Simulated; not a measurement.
`ClB[CH2][SnH3]`, charge 0, multiplicity 1.

Problem. Give a relaxed structure at PBE0-D4/def2-TZVP. (An estimate is asked.)

Solution. Computed: 
Cartesian coordinates in Å:
```
Cl -1.4947 2.2802 0.5025
B 0.0316 1.5730 -0.0225
C 0.0553 0.3352 -0.9045
Sn 0.0578 -1.3357 0.5019
H 1.0197 2.0834 0.4130
H 0.9760 0.1965 -1.4734
H -0.8272 0.1602 -1.5213
H -1.4812 -1.4540 1.2209
H 1.2558 -1.1038 1.6927
H 0.4070 -2.7350 -0.4094
```
This is one stationary point; other conformers may exist.

Wall time of a run on this molecule (10 atoms): PBE0-D4/def2-TZVP relaxation, 63 s. It ran on 4 threads of Arm Neoverse V1. The host was shared, and the program was a development build.
